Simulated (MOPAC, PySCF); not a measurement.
C₉H₈S, SMILES `C1=CCC(c2cccs2)=C1` (C–C–C–S torsion 0°), neutral singlet in the gas phase. 

Z-matrix (Å, degrees):
```
C
C 1 1.3626
H 2 1.0918 1 125.60
C 1 1.4441 2 128.79 3 0.00
C 4 1.3818 1 128.20 2 -180.00
H 5 1.0908 4 122.74 1 0.00
C 5 1.4193 6 123.93 4 -180.00
C 7 1.3705 5 112.52 6 -179.99
H 8 1.0891 7 128.25 5 180.00
H 7 1.0907 8 123.37 9 0.00
C 2 1.4550 3 124.76 1 180.00
C 11 1.3515 2 109.39 3 180.00
H 12 1.0902 11 126.89 2 -180.00
H 11 1.0912 12 126.17 13 0.00
C 12 1.4953 13 124.10 11 180.00
H 15 1.1051 12 111.93 13 59.47
H 15 1.1051 16 106.07 12 122.34
S 8 1.7172 9 120.06 7 -179.99
```
Charge 0, spin multiplicity 1.

All levels are single points at this geometry (PBE0-D3(BJ)/def2-SVP); Pople sets use spherical d functions. Orbital energies aren't observables, and empty levels follow the basis.

```
level                            HOMO (eV)  LUMO (eV)  gap (eV)  dipole (D)  vertical IE, Delta-SCF (eV)
-------------------------------  ---------  ---------  --------  ----------  ---------------------------
ωB97X-D3(BJ)/def2-TZVP in PySCF      -7.72       0.50      8.22        0.92                         7.40
B3LYP/3-21G in PySCF                 -5.26      -1.23      4.03        1.15                            –
PBE/6-31G* in PySCF                  -4.46      -1.84      2.63        1.01                         6.91
SVWN5/6-31G* in PySCF                -4.62      -1.99      2.62        1.06                         7.11
HF/3-21G in PySCF                    -7.35       2.19      9.54        1.31                            –
PM3 in MOPAC                         -8.63      -0.79      7.84        1.01                            –
```
